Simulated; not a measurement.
Molecule: sum formula AlNO₂H₄, charge 0, multiplicity 1. SMILES: [NH2][Al]([OH])[OH]

Atoms: N1, Al2, O3, O4, H5, H6, H7, H8. Bonds: N1-Al2, N1-H5, N1-H6, Al2-O3, Al2-O4, O3-H7, O4-H8.

Optimised bond lengths (Å) and angles (degrees) at several levels: PBE/def2-TZVP with the program; B3LYP-D3(BJ)/def2-TZVP with the program; PBE0/def2-TZVP with the program; wB97X-V/def2-TZVP with the program; MP2/def2-TZVP with the program.

```csv
coordinate,PBE/def2-TZVP,B3LYP-D3(BJ)/def2-TZVP,PBE0/def2-TZVP,wB97X-V/def2-TZVP,MP2/def2-TZVP
N1-Al2,1.773,1.763,1.760,1.764,1.768
N1-H5,1.015,1.007,1.007,1.008,1.008
N1-H6,1.014,1.006,1.005,1.007,1.007
Al2-O3,1.711,1.696,1.692,1.695,1.701
Al2-O4,1.714,1.699,1.695,1.699,1.704
O3-H7,0.967,0.958,0.955,0.957,0.960
O4-H8,0.966,0.957,0.954,0.956,0.959
Al2-N1-H5,123.5,123.6,123.5,123.5,123.5
Al2-N1-H6,126.0,125.9,126.0,126.0,126.1
```
